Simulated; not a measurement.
The numbers below are computed, except where a source is named.
How relativity changes the ionisation of the actinium ion Ac+ ([Rn] 7s2) to Ac2+ ([Rn] 7s1). Spin-unpolarised spherical Kohn-Sham, LDA (Slater exchange, Perdew-Wang correlation), point nucleus unless stated (finite: rms radius 5.6697 fm), a radial shooting solver on a logarithmic mesh with Libxc functionals. A level marked "c x" has the speed of light scaled by that factor.

| level | E(Ac+) (hartree) | E(Ac2+) (hartree) | IE (eV) | HOMO | <r> HOMO (bohr) |
|---|---|---|---|---|---|
| non-rel. | -23716.2082 | -23715.8003 | 11.100 | 7s | 4.274 |
| scalar-rel. | -25690.6186 | -25690.1707 | 12.190 | 7s | 3.904 |
| scalar-rel., finite nucleus | -25678.2654 | -25677.8177 | 12.182 | 7s | 3.906 |
| Dirac | -25772.7089 | -25772.2616 | 12.170 | 7s1/2 | 3.912 |
| Dirac, finite nucleus | -25760.1407 | -25759.6938 | 12.163 | 7s1/2 | 3.914 |
| Dirac, c x 1.25 | -24911.8684 | -24911.4382 | 11.705 | 7s1/2 | 4.059 |
| Dirac, c x 1.5 | -24509.1904 | -24508.7679 | 11.496 | 7s1/2 | 4.130 |
| Dirac, c x 100 | -23716.3708 | -23715.9629 | 11.100 | 7s1/2 | 4.274 |

NIST Atomic Spectra Database: 11.75 eV (semi-empirical). The relativistic part of the total energy of Ac+ is -2044 hartree (Dirac, finite nucleus), 8.6 % of the non-relativistic value. Spin polarisation and multiplet splitting of open shells are left out at every level.

Beside tabulated values, note that relativity, absent from the non-relativistic runs, is large for the heavy elements, and spin-unpolarised runs miss the spin-polarisation part of the exchange energy of open shells, and scalar-relativistic runs lack spin-orbit coupling.

Time and hardware: 16 timed runs behind this needed 0.14 to 0.23 s of wall time each (median 0.2 s), on one thread (processor not recorded).
